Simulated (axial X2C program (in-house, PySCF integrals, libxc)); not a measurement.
# Worked dissociation energy of AtC: CCSD(T), without spin–orbit coupling

Calculated with an in-house all-electron X2C program for linear molecules (integrals from PySCF). Spin-free means the one-electron spin-free X2C Hamiltonian. Basis: At dyall-cv3z [12s14p10d5f1g], C dyall-v3z [7s6p2d1f] (cores contracted in-house); Gaussian nuclei, density fitting, unrestricted open shells. Masses: At 209.987 u, C 12.000 u.

Molecular state: M_S = 1/2, Λ = 1 (beyond evenly filled blocks: π+α).

Correlated methods: 11 electrons correlated (number of frozen shells: At 5 s, 4 p, 3 d, 1 f; C 1 s), 208 virtual spin orbitals or spinors in MP2, 90 natural virtuals in coupled cluster.

| Item | Value |
| --- | --- |
| E(At) (2M_S = 1, M_L = 0) | -22867.595559 hartree |
| E(C) (2M_S = 2, M_L = 1) | -37.799364 hartree |
| E(AtC) at Re | -22905.485084 hartree |
| ωe | 592.7 cm⁻¹ |

Work out De and D0.

De = -22867.595559 + (-37.799364) − (-22905.485084) = 0.09016 hartree = 2.453 eV. The zero-point energy is ωe/2 = 296 cm⁻¹ = 0.037 eV, so D0 = 2.417 eV.

One determinant describes the state; a PBE0 search over occupations chose it and may have missed a lower one. Dissociation energies refer to the lowest single-determinant-based atoms at the same level and basis. Coupled cluster ran in a truncated set of natural virtual spinors; the MP2 energy of the rest was added. (T) has no such correction and the atoms are truncated less, which lowers De at CCSD(T) by a hundredth of an eV or more. The determinant is spin-polarised beyond a pure state at some levels (its spin-free form has ⟨S²⟩ too high), which makes Re and μ there less reliable. With the outer-core shells frozen, correlated bond lengths of heavy atoms tend to come out a few hundredths of an ångström too long. Spin-free De lacks the spin–orbit lowering of the heavy p-block atom, a tenth of an eV or more for 4p and 5p, up to an eV for 6p and one to two eV for 7p atoms, less what an open-shell molecule gains itself.

Each atomic determinant is the lowest at this level and need not be a pure term. Totals compare only within one Hamiltonian and basis.

Run time: the calculation behind this (2 atoms in its input) took 19 s of wall time on one thread of AMD EPYC 9B45 (Zen 5). The host was shared with other jobs, which can slow a run.
